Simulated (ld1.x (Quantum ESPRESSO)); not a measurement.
**Pseudopotential generation for thorium (Th): RRKJ, LDA (PZ), scalar-relativistic.**

```json
{"Element": "Th (Z = 90)", "Generator": "ld1.x (Quantum ESPRESSO) 7.5", "Type": "norm-conserving RRKJ (Kleinman–Bylander form)", "Functional": "LDA (PZ)", "Relativity": "scalar-relativistic", "Frozen core": "[Rn]", "Valence charge": "4", "Reference configuration": "5f0 6d2 7s0.5 7p0 (charge +1.5)", "Partial waves": "7p (bound, empty): rc 4.20 bohr; 6d (bound): rc 2.85 bohr; 5f (bound, empty): rc 1.65 bohr; 7s (bound): rc 2.75 bohr", "Local potential": "the s channel", "Core correction": "none"}
```

All-electron outer shells of the reference configuration (LDA (PZ), scalar-relativistic, ld1.x):

| shell | level (eV) | outermost node (bohr) | outermost maximum (bohr) |
| --- | --- | --- | --- |
| 6s | -55.61 | 0.81 | 1.40 |
| 6p | -32.86 | 0.92 | 1.67 |
| 5f | -13.37 | 0.46 | 1.15 |
| 7s | -12.47 | 1.80 | 3.32 |
| 6d | -11.90 | 1.12 | 2.37 |
| 7p | -8.00 | 2.22 | 4.21 |

(1) Does this generation succeed?

Results:

(1) No. ld1.x (Quantum ESPRESSO) 7.5 stopped with "compute_phi: phi has nodes before r_c": the RRKJ expansion in Bessel functions gave a pseudo-wave with a node inside its radius. Before that it printed "This function has    1 nodes for 0 < r <    4.159".

The run behind this lasted 0.16 s of wall time on one thread (processor not recorded).
